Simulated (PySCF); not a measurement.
# How methods differ on the ionisation energy of Pu⁹⁰⁺

Pu⁹⁰⁺ [He] 2s2 (1S) → Pu⁹¹⁺ [He] 2s1 (2S), as a difference of total energies. All numbers are calculated (PySCF 2.14, the spin-free X2C one-electron Hamiltonian (Gaussian nucleus), in an uncontracted even-tempered set (18 s from 84 bohr⁻², ratio 2.2; 8 p from 130 bohr⁻², ratio 2.4; 5 d from 380 bohr⁻², ratio 2.4; 5 f from 570 bohr⁻², ratio 2.4; 4 g from 860 bohr⁻², ratio 2.4)). Correlated levels: nothing frozen; virtual orbitals above 40 to 60 times the deepest correlated orbital energy dropped. The calculations carry no spin-orbit coupling.

```json
{"method": "UHF", "ionisation energy (eV)": "34213.4"}
{"method": "LDA", "ionisation energy (eV)": "34195.9"}
{"method": "PBE", "ionisation energy (eV)": "34228.2"}
{"method": "PBE0", "ionisation energy (eV)": "34224.8"}
{"method": "r2SCAN", "ionisation energy (eV)": "34210.8"}
{"method": "r2SCANh", "ionisation energy (eV)": "34211.2"}
{"method": "M06-L", "ionisation energy (eV)": "34207.2"}
{"method": "MP2 (all electrons)", "ionisation energy (eV)": "34217.1"}
{"method": "SCS-MP2 (all electrons)", "ionisation energy (eV)": "34217.8"}
```

Task: How much does correlation contribute at MP2 (all electrons)?

Result: 34217.1 − (34213.4) = 3.7 eV, measured against UHF.

For this ion Breit and QED terms and the two-electron picture change, all absent here, outweigh the differences among the correlated methods.

For comparison: 34100 ± 300 eV (theoretical estimate listed by NIST; NIST Atomic Spectra Database, ionization energies).
